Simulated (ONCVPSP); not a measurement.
## Potentials for Ra compared

Generated with ld1.x 7.5 (TM, RRKJ, ultrasoft, PAW), atompaw 4.2 or ONCVPSP 4.0.1. The cutoff is in Ry: for ld1.x and atompaw files where the sum of valence levels is converged to 10 mRy in a Bessel basis, for ONCV files where the hardest occupied wave has 1 mHa per electron of residual kinetic energy. The error is the largest all-electron minus pseudo excitation energy over each file’s own four to seven test configurations (ionisations up to +4, promotions, holes and added fractions of an electron), all of which were solved. The labels leave out finer settings (local radius, basis sizes, second energies), which also bear on the numbers. Spin-polarised tests are not counted. The rows are a selection from randomly drawn settings: files with unsolved tests, undetermined cutoffs or missed reference levels are left out.

```tsv
potential	cutoff (Ry)	largest error (meV)	bound ghosts
ONCV, PBEsol, non-relativistic, rc 3.55/2.45/3.40 (spd), local smoothed, core correction yes, reference 6s2 6p6 7s2, qcut 4/3.5/2.8, projectors 3/1/1	16	+1.8	none
ONCV, LDA (Perdew-Wang 92), scalar-relativistic, rc 2.85/1.95/2.60/2.65 (spdf), local smoothed, core correction yes, reference 6s2 6p6 7s1.5, qcut 5.3/3.8/3.5/4.6, projectors 2/1/2/2	52	+28	none
ONCV, PBE, fully relativistic, rc 3.10/3.30/3.55 (spd), local smoothed, core correction no, reference 6s2 6p6 7s2, qcut 3.5/5.3/2.5, projectors 2/2/2	13	-0.8	none
ONCV, PBE, scalar-relativistic, rc 3.10/2.10/3.20 (spd), local smoothed, core correction yes, reference 6s2 6p6 7s2, qcut 4.2/3.7/2.7, projectors 3/2/3	59	-28	none
ONCV, PBE, scalar-relativistic, rc 2.80/2.95/2.60 (spd), local d, core correction yes, reference 6s2 6p6 7s1, qcut 4.1/4.1/3.2, projectors 3/2/0	11	+1.5	none
```

Fill in the row for Ra: ONCV, PBEsol, scalar-relativistic, rc 2.10/3.55/2.10 (spd), local d, core correction yes, reference 6s2 6p6 7s2, qcut 4.5/3.3/4.9, projectors 2/2/0.

cutoff 19 Ry, largest error -61 meV, bound ghosts: none.

Fill in the row for Ra: ONCV, PBE, scalar-relativistic, rc 2.95/3.70/2.95 (spd), local d, core correction no, reference 6s2 6p6 7s1 7p1, qcut 5/3.2/3.6, projectors 2/2/0.

cutoff 14 Ry, largest error -1.2 meV, bound ghosts: none.

Cost: 7 timed runs behind this took 3.6 to 8.1 s of wall time each (median 4.1 s), on one thread (processor not recorded).
